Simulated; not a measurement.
Starting geometry of a relaxation: C3H10Al2 (intended: SMILES C[C](C)([AlH2])[AlH2]), positions of C2 and Al4 exchanged.

```xyz
15

C      0.2175    -0.1462     1.5407
C      1.6788     0.5877    -0.8728
C     -0.4286    -1.4004    -0.5460
Al    -0.0071    -0.0427     0.0278
Al    -1.4210     1.3350    -0.3622
H      1.0144    -0.8874     1.7661
H      0.5231     0.8359     1.9621
H     -0.7146    -0.4716     2.0512
H     -0.5929    -1.3310    -1.6432
H      0.3569    -2.1636    -0.3570
H     -1.3721    -1.7472    -0.0720
H      3.0096    -0.2866    -0.7593
H      1.6888     1.9572    -1.6942
H     -2.7442     0.9158    -1.1507
H     -1.2086     2.8452     0.1097
```
Charge 0, spin multiplicity 1.

Calculation: PBE/def2-TZVP, restricted.

After 41 energy evaluations the energy has fallen by 360.3 kcal/mol and it rearranges, SMILES [CH3][Al]([CH3])[CH2][AlH2]. Against the start: No longer counted as bonds: Al4–Al5 (2.01 → 3.34 Å). Newly counted as bonds: C2–Al5 (3.23 → 1.94 Å), C2–H12 (1.60 → 1.10 Å), C2–H13 (1.60 → 1.10 Å). The end point (C1): very flat minimum (lowest mode 19 cm⁻¹; its symmetry is not resolved).

Final geometry:
Bond lengths (Å): C1–Al4 1.970, C1–H6 1.102, C1–H7 1.100, C1–H8 1.104, C2–Al4 1.965, C2–Al5 1.942, C2–H12 1.104, C2–H13 1.104, C3–Al4 1.970, C3–H9 1.100, C3–H10 1.104, C3–H11 1.102, Al5–H14 1.601, Al5–H15 1.601; angles (°): Al4–C1–H6 111.5, Al4–C1–H7 113.4, Al4–C1–H8 110.4, H6–C1–H7 107.9, H6–C1–H8 106.0, H7–C1–H8 107.3, Al4–C2–Al5 117.5, Al4–C2–H12 106.7, Al4–C2–H13 106.8, Al5–C2–H12 107.9, Al5–C2–H13 107.9, H12–C2–H13 110.1, Al4–C3–H9 113.1, Al4–C3–H10 110.4, Al4–C3–H11 111.9, H9–C3–H10 107.0, H9–C3–H11 108.1, H10–C3–H11 106.2, C1–Al4–C2 120.1, C1–Al4–C3 120.2, C2–Al4–C3 119.8, C2–Al5–H14 120.3, C2–Al5–H15 120.4, H14–Al5–H15 119.3.

The intended structure (SMILES C[C](C)([AlH2])[AlH2]) lies 34.6 kcal/mol higher at this level. Bonds are judged by distance (1.2 times the sum of covalent radii, 1.32 for bridging hydrogen, 1.5 where pieces are held stiffly; atoms across a flat four-ring of two O, N, S or halogen bridges, and doubly bridged s-block atoms, are not joined).
